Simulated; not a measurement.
All-electron atom: Hs0.6+ in [Rn] 5f14 6d6 7s1.4 (fractional occupations, a model configuration). All-electron calculation, non-relativistic Kohn-Sham, PBE, spin-unpolarised, spherical densities, point nucleus; relativity is left out, which matters for an element this heavy. Program: a radial shooting solver on a logarithmic mesh with Libxc functionals.

Radial electron density D(r) = 4 pi r^2 rho(r):

```
   r/bohr * D(r) (the largest magnitude, 209, reaches the edge; | marks zero)
 0.001216 |  *
 0.001674 |     *
 0.002305 |         *
 0.003175 |              *
 0.004372 |                      *
  0.00602 |                             *
 0.008291 |                                   *
  0.01142 |                                    *
  0.01572 |                                  *
  0.02165 |                                   *
  0.02982 |                                             *
  0.04107 |                                                     *
  0.05655 |                                                  *
  0.07851 |                                                *
   0.1081 |                                                      *
   0.1489 |                                           *
    0.205 |                                        *
   0.2824 |                                     *
   0.3888 |                 *
   0.5355 |                 *
   0.7374 |            *
    1.016 |     *
    1.399 |   *
    1.926 | *
    2.652 |*
    3.652 *
     5.03 *
    6.927 *
    9.539 *
```

D(r) has 5 maxima, at r = 0.0106, 0.0431, 0.106, 0.237, 0.557 bohr, and minima at 0.0176, 0.0691, 0.179, 0.438 bohr, inside which lie 1.89, 11.35, 31.57, 62.03 electrons.

The run behind this needed 0.22 s of wall time on one thread (processor not recorded).
